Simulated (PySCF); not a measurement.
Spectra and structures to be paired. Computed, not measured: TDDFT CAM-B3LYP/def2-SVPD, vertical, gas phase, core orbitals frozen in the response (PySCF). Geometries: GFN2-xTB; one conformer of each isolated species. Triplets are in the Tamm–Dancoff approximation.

A. `o1c(nnc1Cl)C=C`
B. `C=C/P=P/N(C)C`
C. `C#C[Si@H](N)O`
D. `O=Cc1ccc2c(c1)C2`
E. `C1=CC=C2OC=CC2=C1`

Lowest singlet levels (six at most, fewer where fewer were computed) with oscillator strengths:

1. 206 nm (f 0.001); 198 nm (f 0.012); 195 nm (f 0.006); 186 nm (f 0.038); 178 nm (f 0.009); 163 nm (f 0.003); T1 5.04 eV
2. 322 nm (f 0.000); 256 nm (f 0.132); 240 nm (f 0.052); 225 nm (f 0.001); 201 nm (f 0.003); 198 nm (f 0.464); T1 3.34 eV
3. 239 nm (f 0.051); 228 nm (f 0.160); 194 nm (f 0.344); 189 nm (f 0.013); 181 nm (f 0.459); 178 nm (f 0.001); T1 3.63 eV
4. 234 nm (f 0.002); 234 nm (f 0.495); 188 nm (f 0.010); 181 nm (f 0.001); 178 nm (f 0.091); 177 nm (f 0.001); T1 3.28 eV
5. 354 nm (f 0.166); 329 nm (f 0.005); 256 nm (f 0.008); 231 nm (f 0.032); 221 nm (f 0.003); 217 nm (f 0.029); T1 1.85 eV

Question: Match each spectrum to its molecule.

Answer: 1 = C, 2 = D, 3 = E, 4 = A, 5 = B.
- A: S1 at 5.30 eV, HOMO-1→LUMO (93%); Löwdin shares by element: HOMO carbon 30% or more, nitrogen 28% (atoms not listed hold the other 42%); LUMO carbon 53% or more, nitrogen 13% or more (atoms not listed hold the other 33%); HOMO -8.74 and LUMO -0.82 eV; point group Cs.
- B: S1 at 3.50 eV, HOMO→LUMO (94%); Löwdin shares by element: HOMO phosphorus 51%, nitrogen 19%, carbon 10% or more (atoms not listed hold the other 20%); LUMO phosphorus 68%, nitrogen 12%, carbon 7% or more; HOMO -6.87 and LUMO -0.75 eV.
- C: S1 at 6.03 eV, HOMO-1→LUMO (51%), HOMO→LUMO (10%), HOMO-1→LUMO+4 (9%); Löwdin shares by element: HOMO nitrogen 61%, carbon 17%, silicon 7%; LUMO carbon 36%, silicon 20%, oxygen 20% (atoms not listed hold the other 24%); HOMO -9.01 and LUMO 0.66 eV.
- D: S1 at 3.85 eV, HOMO-1→LUMO (89%), HOMO-1→LUMO+5 (9%); Löwdin shares by element: HOMO carbon 64% or more (atoms not listed hold the other 36%); LUMO carbon 45% or more, oxygen 18% (atoms not listed hold the other 37%); HOMO -8.48 and LUMO -0.84 eV; point group Cs, 1 of its 6 listed states under f = 0.0005.
- E: S1 at 5.19 eV, HOMO-1→LUMO (47%), HOMO→LUMO+1 (28%), HOMO→LUMO (19%); Löwdin shares by element: HOMO carbon 60% or more (atoms not listed hold the other 40%); LUMO carbon 59% or more (atoms not listed hold the other 41%); HOMO -7.70 and LUMO 0.33 eV; point group Cs.
A and E have S1 within 0.12 eV of each other; their strongest listed levels stand at 5.30 eV (f 0.495) and 6.83 eV (f 0.459).

Cost: 5 timed runs behind this (TDDFT CAM-B3LYP/def2-SVPD; inputs of 10 to 16 atoms) took 15 to 63 s of wall time each (median 53 s), on one thread of Arm Neoverse V1 or Arm Neoverse V2 (where recorded). Some hosts were shared, so the times are rough.
